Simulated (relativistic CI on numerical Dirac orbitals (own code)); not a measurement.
# Sensitivity of the levels of Rn⁶⁹⁺ to α and to the nuclear radius

These numbers are calculated, not measured: Dirac-Coulomb-Breit CI, orbitals from a KLI potential per configuration, derivatives by finite differences, unscaled Slater integrals, QED left out (own radial code, finite nucleus).

Configuration list (outside the closed core [Ne]): 3s2 3p5, 3s2 3p4 3d, 3s 3p6, 3s 3p5 3d, 3s 3p4 3d2, 3p6 3d, 3p5 3d2, 3p4 3d3. Double excitations out of closed p, d and f shells are left out; levels of such configurations are missing from the list, as are those of other unlisted configurations, and high levels can miss mixing partners.

With x = (α/α₀)² − 1 an excitation energy changes as ω = ω₀ + qx; K = 2q/ω₀ is the relative enhancement. Terms are leading LS components, so labels can repeat. The field-shift factor is F = δν/δ⟨r²⟩ for the transition from the lowest level.

Lowest level 3s2 3p5 2P°_3/2.

```tsv
Level	ω₀ (cm⁻¹)	q (cm⁻¹)	K	F (GHz/fm²)
3s2 3p4 3d 4D_3/2	2292865	203200	0.177	37
3s2 3p4 3d 4D_5/2	2359760	211100	0.179	40.4
3s2 3p4 3d 4P_1/2	2367981	214500	0.181	14.2
3s2 3p4 3d 2F_7/2	2382881	185700	0.156	43.2
3s2 3p4 3d 2D_3/2	2594291	215600	0.166	45
3s2 3p4 3d 2F_7/2	3585641	1.513e+06	0.844	103
3s2 3p4 3d 4F_9/2	3605944	1.502e+06	0.833	112
3s2 3p4 3d 2P_1/2	3690263	1.549e+06	0.84	8.01
3s2 3p4 3d 2D_5/2	3898975	1.533e+06	0.786	103
3s2 3p4 3d 2P_3/2	3973867	1.545e+06	0.777	106
3s2 3p4 3d 2D_5/2	4019927	1.547e+06	0.77	88.3
3s2 3p5 2P°_1/2	5857176	7.784e+06	2.66	-2410
3s 3p6 2S_1/2	7829291	8.29e+06	2.12	-18200
3s2 3p4 3d 4D_1/2	8041620	8.004e+06	1.99	-3700
3s2 3p4 3d 4F_3/2	8137793	7.967e+06	1.96	-2340
3s2 3p4 3d 4F_5/2	8207115	7.95e+06	1.94	-2330
3s2 3p4 3d 2G_7/2	8219015	7.935e+06	1.93	-2330
3s2 3p4 3d 2D_5/2	8539148	7.994e+06	1.87	-2370
3s2 3p4 3d 2P_3/2	8574695	8.011e+06	1.87	-2370
3s2 3p4 3d 2P_1/2	8674401	8.159e+06	1.88	-7630
3s2 3p4 3d 4D_7/2	9365085	9.281e+06	1.98	-2290
3s2 3p4 3d 2P_3/2	9454458	9.293e+06	1.97	-2300
3s2 3p4 3d 2G_9/2	9492846	9.271e+06	1.95	-2290
```

At this charge energies of transitions that change n are usually good to better than 1 %, and those within a shell (Δn = 0) to a few per cent.
